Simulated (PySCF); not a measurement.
These compounds are isomers of formula C5H13N3Si2.

A. `C[Si](C)(C)n1nncc1[SiH3]`
B. SMILES C[Si](C)(C)n1ncc([SiH3])n1
C. SMILES C1=NC([SiH3])=NN1[Si](C)(C)C

Spectrum 1. 13C{1H} NMR (computed): δ 149.1 (CH), 140.9 (C), 0.3 (CH3).

Spectrum 2. 13C{1H} NMR (computed): δ 165.4 (C), 152.9 (CH), 0.1 (CH3).

Spectrum 3. 13C{1H} NMR (computed): δ 149.2 (CH), 132.2 (C), 1.0 (CH3).

- σ from GIAO-PBE0/pcSseg-1
- geometry from GFN2-xTB
- program: PySCF 2.14.0 with density-fitted response routines
- rapidly exchanging positions averaged, no solvent model, a single conformation, non-relativistic

Chemical shifts δ = σref − σ; TMS for 13C, all at this level. Shifts are as computed. Against solution values, carbons near 30 ppm lie about +3 ppm off and those near 130 ppm about +5 ppm. Of 1211 compounds with measured shifts, 218 miss one by over three times the rms of a fit or turn the order of signals round; such compounds aren't used in these exercises.

Match each spectrum to its structure.

## Answers

1–B, 2–C, 3–A.

- Spectrum 1 (B): 3 13C signals; δC 149.1 is an aromatic CH next to a ring nitrogen; δC 0.3 is a methyl carbon bonded to Si.
- Spectrum 2 (C): 3 13C signals; δC 0.1 is a methyl carbon bonded to Si; δC 165.4 is a substituted aromatic carbon next to a ring nitrogen.
- Spectrum 3 (A): 3 13C signals; δC 149.2 is an aromatic CH next to a ring nitrogen; δC 1.0 is a methyl carbon bonded to Si.

Timing: 3 timed runs behind this (PBE0/pcSseg-1 NMR shielding; inputs of 23 atoms) took 42 s to 2.9 min of wall time each, on one thread of Arm Neoverse V1 (where recorded). Some hosts were shared with other jobs.
